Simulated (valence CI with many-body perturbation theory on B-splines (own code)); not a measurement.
# Rn XXXVII: key properties

Method: valence CI with perturbative core correlation (CI+MBPT): four valence electrons over a frozen Dirac-Fock core [Kr] 4d10, a basis of 8 s, 8 p, 9 d, 9 f, 6 g, 3 h, 2 i functions for each j, with the one-electron correlation potential Σ1 (screened to all orders), the two-electron term Σ2, the three-electron term Σ3, Breit, model QED; selected single and double excitations, second order for the rest, scaled by the run's own slope (own B-spline code, finite nucleus).

The last digits are not significant, and no measured levels were compared; by estimate large intervals hold to a few tenths of a per cent, small ones and those within an open d or f shell to about a per cent. Core correlation moves these levels by up to 6600 cm⁻¹, and in measured spectra 5 to 20 % of such shifts remained as error; rates that hang on mixing are uncertain with them. Only levels of the ground parity were solved; by the run's estimate the other parity begins above the list, which can be wrong where configurations are misplaced.

Levels are named by their leading jj configuration (3d3/2^4 stands for four electrons in 3d with j = 3/2), which in mixed levels can hold well under half, so a name can repeat and another be missing.

Rates and lifetimes use the calculated energies. Strong lines usually hold to 10 to 20 %, long lifetimes can be off by a factor of two.

What is the ground level?

(4f5/2^4) J=4, composition 57 % 4f⁴ ⁵I + 31 % 4f⁴ ³H + 5 % 4f⁴ ¹G, g = 0.709.

What is the ionisation energy?

1507.8 eV; NIST lists 1520 ± 80 eV (theoretical).

Name the longest-lived excited levels whose lifetime is computed, and their main decay.

(4f5/2^4) J=2 at 42330 cm⁻¹ lives 30.5 s, mostly by E2 to (4f5/2^4) J=4.

How well does LS coupling describe the low levels?

Among the lowest 20 levels the leading LS term, summed over configurations, holds 47 % on average. For single configurations the figures are 47 % in LS and 84 % in jj coupling. Terms mix most in the J = 4 level at 80680 cm⁻¹, where the leading one holds 25 %.

The calculation behind this needed 4.4 min on one thread of Intel Xeon at 2.3 GHz. The host was shared, so the time is rough.
